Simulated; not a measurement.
Results of a calculation; reference values are marked as such.
Species: Lv18+. Configuration: [Hg] 5f14 6p(1/2: 2, 3/2: 2) (not the ground configuration). Code: a radial shooting solver on a logarithmic mesh with Libxc functionals. Model: Dirac Kohn-Sham, PBE, spin-unpolarised, spherical densities, finite nucleus; Fermi nuclear charge, rms radius 6.12 fm (estimated from 0.836 A^(1/3) + 0.57 fm).

Normalised radial functions P(r) = r R(r) (large component), r in bohr:

```
   r/bohr * 5d3/2, o 6s1/2, + 6p1/2 (the largest magnitude, 1.62, reaches the edge; | marks zero, & curves that meet)
 0.001005                             *+ o
  0.00134                             *+ o
 0.001773                             * + o
 0.002346                             * + o
 0.003104                             * + o
 0.004107                             *  &
 0.005434                             *  o+
  0.00719                             * o +
 0.009589                             o*   +
  0.01269                           o |*   +
  0.01679                         o   | *  +
  0.02221                        o    |   &
  0.02939                         o   |+    *
  0.03889                           +o|        *
  0.05145                       +     |   o      *
  0.06862                      +      |      o   *
   0.0908                          +  |    o *
   0.1201                          &  |    +
    0.159               *   o         |        +
   0.2103              *         o    |   +
   0.2783                     +    *  |       o
   0.3682                +            |            o  *
   0.4911                            +o                          *
   0.6498          o                  |                +    *
   0.8597       o                     |          *          +
    1.138                o            |  *          +
    1.505                         o   *    +
    1.991                            o*+
    2.635                             &
```

5d3/2: eigenvalue -696.74 eV, 2 radial nodes at r = 0.111, 0.290 bohr, <r> = 0.535 bohr, 90 % of the charge inside 0.768 bohr. 6s1/2: eigenvalue -503.82 eV, 5 radial nodes at r = 0.00923, 0.0416, 0.109, 0.237, 0.489 bohr, <r> = 0.813 bohr, 90 % of the charge inside 1.13 bohr. 6p1/2: eigenvalue -457.12 eV, 4 radial nodes at r = 0.0327, 0.102, 0.233, 0.496 bohr, <r> = 0.845 bohr, 90 % of the charge inside 1.18 bohr.

Cost: the calculation behind this took 0.25 s (wall time) on one thread (processor not recorded).
